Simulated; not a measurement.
Dispersion coefficients C6 (hartree bohr^6) between ground-configuration atoms and ions, from the Casimir-Polder integral (3/pi) of alpha_A(iw) alpha_B(iw). Calculated with a radial shooting solver on a logarithmic mesh with Libxc functionals: scalar-relativistic Kohn-Sham, exchange-only LDA, spin-polarised, spherical densities, finite nucleus; open shells are filled with parallel spins first (spin-orbit coupling, left out, can overturn this in heavy ions); Fermi nuclear charge, rms radius of each element as measured or else 0.836 A^(1/3) + 0.57 fm. Response by self-consistent Sternheimer equations with the Hartree and adiabatic exchange-only LDA kernel, the relativistic mass of each level held fixed and spin-orbit coupling left out. For heavy and open-shell atoms this level of theory can miss by tens of per cent.

\begin{tabular}{lrrrrrrr}
C6 & Nb & Al+ & Eu & As2+ & Si3+ & P3+ & Ac \\ \hline
Nb & 1088 &  &  &  &  &  &  \\
Al+ & 354.1 & 120.6 &  &  &  &  &  \\
Eu & 1785 & 559.8 & 3022 &  &  &  &  \\
As2+ & 193.5 & 68.63 & 289.1 & 44.52 &  &  &  \\
Si3+ & 109.5 & 37.97 & 169.3 & 22.76 & 12.20 &  &  \\
P3+ & 118.9 & 42.03 & 179.2 & 26.55 & 13.79 & 15.95 &  \\
Ac & 2046 & 650.8 & 3426 & 343.1 & 198.4 & 212.0 & 3900 \\
\end{tabular}

Static polarisabilities (bohr^3): Nb ([Kr] 4d4 5s1) 95.96, Al+ ([Ne] 3s2) 23.92, Eu ([Xe] 4f7 6s2) 188.6, As2+ ([Ar] 3d10 4s2 4p1) 10.09, Si3+ ([Ne] 3s1) 6.663, P3+ ([Ne] 3s2) 6.432, Ac ([Rn] 6d1 7s2) 210.5. The combination rule 2 Ca Cb / ((alpha_b/alpha_a) Ca + (alpha_a/alpha_b) Cb) gives 68.65 for As2+-Al+, against 68.63 from the integral.

Timing: 7 timed runs behind this took 0.34 to 2.5 s of wall time each (median 0.86 s), on one thread (processor not recorded).
